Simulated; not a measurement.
B3LYP has the VWN-RPA correlation part, as in Gaussian. 

## C40 fullerene with 10 fused pentagon pairs (ring spiral 1 2 4 7 9 11 13 15 17 19 20 22) (charge 0, multiplicity 1)

Computed with B3LYP-D3(BJ)/def2-SVP // GFN2-xTB.

```json
{
 "HOMO": "-5.95 eV",
 "dipole_moment": "0.00 D",
 "LUMO": "-4.08 eV",
 "HOMO–LUMO gap": "1.87 eV",
 "vertical ionisation energy (Delta-SCF)": "7.35 eV",
 "vertical electron affinity (Delta-SCF)": "2.68 eV",
 "total_energy": "-1522.8314 Ha"
}
```

```xyz
40

C     -2.9505    -0.6482    -0.3554
C     -2.9508     0.6477     0.3540
C     -2.5057     1.6126    -0.5121
C     -2.1905     0.9701    -1.8044
C     -1.0013     1.5112    -2.2424
C     -0.5297     2.5047    -1.2640
C     -1.4167     2.4884    -0.1527
C     -0.8639     2.3665     1.1436
C      0.5293     2.5039     1.2657
C      1.0011     1.5099     2.2434
C      2.1903     0.9692     1.8050
C      2.5055     1.6127     0.5132
C      2.9507     0.6484    -0.3536
C      2.9506    -0.6479     0.3550
C      2.5060    -1.6123    -0.5120
C      2.1913    -0.9689    -1.8039
C      1.0024    -1.5097    -2.2429
C      0.5303    -2.5038    -1.2654
C      1.4168    -2.4882    -0.1537
C      0.8633    -2.3672     1.1425
C     -0.5299    -2.5047     1.2638
C     -1.0022    -1.5113     2.2419
C     -2.1912    -0.9704     1.8033
C     -2.5057    -1.6130     0.5109
C     -1.4164    -2.4886     0.1521
C     -0.8630    -2.3666    -1.1440
C     -1.2992    -1.2800    -2.0458
C     -2.3489    -0.4526    -1.6601
C     -0.0995    -0.6970    -2.6373
C      0.1008     0.6987    -2.6368
C      1.3002     1.2813    -2.0443
C      2.3497     0.4537    -1.6586
C      0.8635     2.3674    -1.1421
C      1.4163     2.4885     0.1543
C     -2.3498     0.4522     1.6589
C     -1.3004     1.2798     2.0451
C     -0.1009     0.6970     2.6373
C      0.0996    -0.6987     2.6369
C      1.2994    -1.2811     2.0449
C      2.3490    -0.4533     1.6598
```
